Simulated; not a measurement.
Ideal-gas functions of `[SiH3]C1=C(Cl)B1` at 500 K and 1 bar, from a frequency run at PBE0-D4/def2-TZVP.

Molar mass 102.4 g/mol, point group Cs (symmetry number 1), electronic degeneracy 1, moments of inertia 81.369, 298.329, 373.778 u Å². Harmonic wavenumbers (cm⁻¹, unscaled): 35, 103, 221, 361, 426, 530, 560, 682, 698, 807, 835, 913, 938, 946, 1133, 1295, 1664, 2235, 2242, 2243, 2768.

Use S(trans) = R[1.5 ln M + 2.5 ln T − 1.1517]; rotational temperatures θ = 24.2544 K / I; S(rot) = R[ln(√π/σ · √(T³/θAθBθC)) + 1.5]; for each mode x = 1.438777 ν̃/T, S = R[x/(eˣ − 1) − ln(1 − e⁻ˣ)] and H = RT x/(eˣ − 1); 1 cm⁻¹ = 0.0119627 kJ/mol; R = 8.31446 J/(mol·K).

Question: By hand: the entropy, in J/(mol·K).

Answer: Translation 177.3. Rotation: θ = 0.2981, 0.0813, 0.0649 K, giving 121.6. Vibration, mode by mode: 27.40, 18.46, 12.22, 8.36, 7.12, 5.57, 5.19, 3.93, 3.79, 2.96, 2.78, 2.33, 2.20, 2.16, 1.41, 0.97, 0.40, 0.10, 0.10, 0.10, 0.03, in all 107.5. Electronic 0.0. Sum 406.4 J/(mol·K).

Question: By hand: H − E and G − E in kJ/mol, counted from the electronic energy.

Answer: Zero-point energy ½ × 21635 × 0.0119627 = 129.4; thermal vibration 26.8; translation, rotation and pV give 4 RT = 16.6. H − E = 172.8 kJ/mol, and G − E = 172.8 − 500 × 406.4/1000 = -30.4 kJ/mol.

Vibration gives 26 % of the entropy, 45.9 J/(mol·K) of it from the modes under 150 cm⁻¹: soft modes count most, and the harmonic formula is weakest for them.

Wall-clock times of runs on this molecule (9 atoms): PBE0-D4/def2-TZVP relaxation, 4.7 min; PBE0-D4/def2-TZVP vibrational analysis, 7.6 min. They ran on 2 threads of Intel Xeon at 2.5 GHz. The hosts were shared with other jobs. The program was a development build.
